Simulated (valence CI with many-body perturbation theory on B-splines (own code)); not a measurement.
Values are calculated unless marked as measured or tabulated.
# Rf55+: magnetic and hyperfine properties of the levels

Level of theory: configuration interaction combined with many-body perturbation theory (CI+MBPT): three valence electrons over a frozen Dirac-Fock core [Kr] 4d10, radial functions for each j: 7 s, 7 p, 7 d, 7 f, 4 g, 2 h, with the one-electron correlation potential Σ1, the two-electron term Σ2, the three-electron term Σ3, Breit, model QED; selected CI, second order for the rest, scaled by the run's own slope (own B-spline code, finite nucleus).

The last digits are not significant, and no measured levels were compared; by estimate large intervals hold to a few tenths of a per cent, small ones and those within an open d or f shell to about a per cent. The list stops below the first excitations out of the core. The start configuration was taken from a lighter ion of the sequence.

A/g_I is the dipole constant over the nuclear g factor μ/I (μ in nuclear magnetons, uniformly magnetised nucleus), B/Q the quadrupole constant per barn. Both hold the static response of the core; the bare values leave it out. Large factors of s and p1/2 electrons are usually good to 5 to 10 %; those of open d and f shells near neutrality can be off by tens of per cent, and small factors of p3/2, d and f electrons come from cancelling terms and can be off by a factor of two or in sign, in half-filled shells by more. B is blank for J = 1/2, where it vanishes, and for nearly pure S terms. Energies count from the lowest level.

Levels are named by their leading jj configuration (3d3/2^4 stands for four electrons in 3d with j = 3/2), which in mixed levels can hold well under half, so a name can repeat and another be missing. Letters in brackets count levels of one name in rising energy.

```
                     Level  E (cm⁻¹)      g  A/g_I (MHz)  A/g_I bare  B/Q (MHz/b)  B/Q bare
           (4f5/2^3) J=9/2         0  0.816        21800       21400         2140      1960
           (4f5/2^3) J=3/2     72233  0.806        22000       21600        -1110     -1010
           (4f5/2^3) J=5/2    119380  0.807        21900       21500         1450      1340
(4f5/2^2 4f7/2) J=11/2 [a]    221700  0.975        16200       16500         7260      6470
 (4f5/2^2 4f7/2) J=9/2 [a]    258610  0.988        16300       16700        -6930     -6340
    (4f5/2^2 4f7/2) J=13/2    285200  0.994        16000       16500        24900     22500
 (4f5/2^2 4f7/2) J=5/2 [a]    286750  0.996        15200       15500       -14500    -13200
 (4f5/2^2 4f7/2) J=3/2 [a]    289500  1.249         7360        8840        -8490     -7880
 (4f5/2^2 4f7/2) J=7/2 [a]    290230  0.983        16300       16700       -16700    -15200
    (4f5/2^2 4f7/2) J=15/2    318450  1.010        15800       16300        42400     38300
 (4f5/2^2 4f7/2) J=7/2 [b]    323910  1.062        12900       13500         7270      6420
 (4f5/2^2 4f7/2) J=5/2 [b]    344230  1.079        13100       13900        16400     15000
     (4f5/2^2 4f7/2) J=1/2    344360  0.222        46500       44300                       
 (4f5/2^2 4f7/2) J=3/2 [b]    345350  1.036        15000       15600         5510      5120
(4f5/2^2 4f7/2) J=11/2 [b]    347380  1.031        14600       15100        16500     14600
 (4f5/2^2 4f7/2) J=9/2 [b]    375030  1.056        13600       14300        18500     16600
(4f5/2 4f7/2^2) J=13/2 [a]    472240  1.051        13100       13600        16000     14400
 (4f5/2^2 4f7/2) J=7/2 [c]    483990  1.207         9000       10300        37400     33800
 (4f5/2 4f7/2^2) J=9/2 [a]    510120  1.068        13400       14100       -10900     -9770
    (4f5/2 4f7/2^2) J=15/2    519460  1.072        12900       13600        30000     26900
(4f5/2 4f7/2^2) J=11/2 [a]    521320  1.093        11700       12400         2610      2100
 (4f5/2 4f7/2^2) J=7/2 [a]    523760  1.069        12700       13300       -15100    -13700
 (4f5/2 4f7/2^2) J=3/2 [a]    533660  1.287         4050        5400        -2930     -2550
 (4f5/2 4f7/2^2) J=5/2 [a]    555590  1.166         9450       10500       -17600    -16000
 (4f5/2 4f7/2^2) J=9/2 [b]    557290  1.103        11000       11700        10900      9750
     (4f5/2 4f7/2^2) J=1/2    574100  0.422        36800       35100                       
(4f5/2 4f7/2^2) J=11/2 [b]    574990  1.079        13100       13800         5200      4660
(4f5/2 4f7/2^2) J=13/2 [b]    580230  1.047        13900       14500        21100     19200
    (4f5/2 4f7/2^2) J=17/2    588610  1.050        13600       14200        56000     50700
 (4f5/2 4f7/2^2) J=3/2 [b]    595090  0.998        15600       16000        14400     12900
 (4f5/2 4f7/2^2) J=5/2 [b]    607950  0.970        17400       17800        -1260      -982
 (4f5/2 4f7/2^2) J=7/2 [b]    627810  1.177         6810        7550        38500     34800
 (4f5/2 4f7/2^2) J=9/2 [c]    651680  1.064        13800       14600         9720      8930
 (4f5/2 4f7/2^2) J=7/2 [c]    676800  1.045        15000       15800        11000      9960
          (4f7/2^3) J=15/2    740140  1.099        11000       11600        24800     22300
 (4f5/2 4f7/2^2) J=5/2 [c]    757540  0.990        17500       18100        33800     30600
           (4f7/2^3) J=9/2    773440  1.117        10700       11500       -11100     -9930
          (4f7/2^3) J=11/2    798560  1.120        10600       11400         4490      4070
           (4f7/2^3) J=3/2    802690  1.105        10800       11500       -17300    -15500
           (4f7/2^3) J=5/2    889440  1.014        13300       13500        31400     28300
```

Run time: the calculation behind this took 54 s of wall time on one thread of Intel Xeon at 2.3 GHz. The host was shared with other jobs, which can slow a run.
